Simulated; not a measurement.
All-electron atom: neutral roentgenium in [Rn] 5f14 6d10 7s1 (a chosen configuration; the ground configuration is not known).

Method: non-relativistic Kohn-Sham, PBE, spin-polarised, spherical densities, point nucleus; open shells are filled with parallel spins first (spin-orbit coupling, left out, can overturn this in heavy ions); relativity is left out, which matters for an element this heavy; computed with a radial shooting solver on a logarithmic mesh with Libxc functionals.

Energy parts (hartree):
| part | energy |
|---|---|
| total | -40081.5728 |
| kinetic | 40074.9359 |
| electron-nucleus | -95033.2388 |
| Hartree | 15468.9291 |
| exchange-correlation | -592.1990 |

Orbitals (lengths in bohr, moments of r in powers of bohr; r(90%) holds 90 % of the orbital's charge):
orbital  occ.  eigenvalue (hartree)       <r^4>      <r^2>  r(90%)      <r>
1s up       1             -5451.681   1.537e-07  0.0002472  0.0242  0.01361
1s down     1             -5451.681   1.537e-07  0.0002472  0.0242  0.01361
2s down     1             -982.3189  0.00002333   0.003744  0.0865  0.05656
2s up       1             -982.3189  0.00002333   0.003744  0.0865  0.05656
2p up       3             -956.2670  0.00001431   0.002735  0.0766  0.04759
2p down     3             -956.2670  0.00001431   0.002735  0.0766  0.04759
3s up       1             -263.6337   0.0007081    0.02193   0.202   0.1388
3s down     1             -263.6336   0.0007081    0.02193   0.202   0.1388
3p up       3             -250.3485   0.0006028    0.01982   0.194   0.1311
3p down     3             -250.3485   0.0006028    0.01982   0.194   0.1311
3d up       5             -225.5082   0.0003701    0.01475   0.173   0.1127
3d down     5             -225.5082   0.0003701    0.01475   0.173   0.1127
4s up       1             -73.74683     0.01197    0.09240   0.406   0.2868
4s down     1             -73.74672     0.01197    0.09240   0.406   0.2868
4p up       3             -67.21082     0.01184    0.09104   0.406   0.2837
4p down     3             -67.21070     0.01184    0.09104   0.406   0.2837
4d up       5             -54.92090     0.01120    0.08649   0.403   0.2749
4d down     5             -54.92081     0.01120    0.08649   0.403   0.2749
4f up       7             -37.60154    0.009049    0.07375   0.383   0.2534
4f down     7             -37.60147    0.009049    0.07375   0.383   0.2534
5s up       1             -17.66241      0.1711     0.3521   0.787   0.5619
5s down     1             -17.66223      0.1711     0.3521   0.787   0.5619
5p up       3             -14.81392      0.1925     0.3707   0.812   0.5754
5p down     3             -14.81372      0.1925     0.3707   0.812   0.5754
5d up       5              -9.64073      0.2544     0.4179   0.873   0.6080
5d down     5              -9.64047      0.2544     0.4179   0.873   0.6080
5f up       7              -3.04805      0.5278     0.5654    1.05   0.6984
5f down     7              -3.04773      0.5277     0.5654    1.05   0.6984
6s up       1              -2.62699       3.564      1.583    1.68    1.192
6s down     1              -2.62688       3.554      1.582    1.68    1.192
6p up       3              -1.70791       5.319      1.900    1.86    1.301
6p down     3              -1.70727       5.278      1.895    1.86    1.300
6d up       5              -0.31841       26.20      3.753    2.74    1.787
6d down     5              -0.31193       24.58      3.661    2.70    1.768
7s up       1              -0.14733       399.4      15.41    5.51    3.661
7s down     0              -0.12333       385.6      15.17    5.45    3.634

The highest occupied level is 7s up at -4.009 eV. Spin moment in Bohr magnetons: 1. The electron density at the nucleus is 9.933e+05 e/bohr^3. Summed over all electrons, <r^2> = 85.01 bohr^2, which gives a Langevin (diamagnetic) susceptibility term of -67.3 x 10^-6 cm^3/mol. The density falls to 0.001 e/bohr^3 at r = 4.55 bohr. Virial ratio -V/T = 2.00017. The spin density at the nucleus is 15.70 e/bohr^3 (1s 0.03, 2s 0.01, 3s 0.01, 4s 0.00, 5s -0.01, 6s -0.04, 7s 15.70).

The run behind this took 0.54 s of wall time on one thread (processor not recorded).
